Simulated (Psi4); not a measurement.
H₄Si₂, singlet, at a GFN2-xTB geometry.

Input for Psi4:
```
memory 2 GB

molecule mol {
0 1
Si   -0.288906    0.946481    0.771451
H     0.382608    2.122327    0.129654
Si    0.207329   -0.807678   -0.597427
H     0.996315   -0.861303   -1.840963
H    -1.091687   -1.388386   -0.989240
H     0.854851   -1.815878    0.264216
}

set {
  basis def2-sv(p)
  reference rhf
  freeze_core true
}

energy('mp2')
print_variables()
```

Question: What does this run give for the nuclear repulsion energy, total energy, MP2 correlation energy?

Answer: 
```yaml
nuclear_repulsion_energy: 76.0989 Eh
total_energy: -580.0666 Eh
MP2 correlation energy: -0.1526 Eh
```
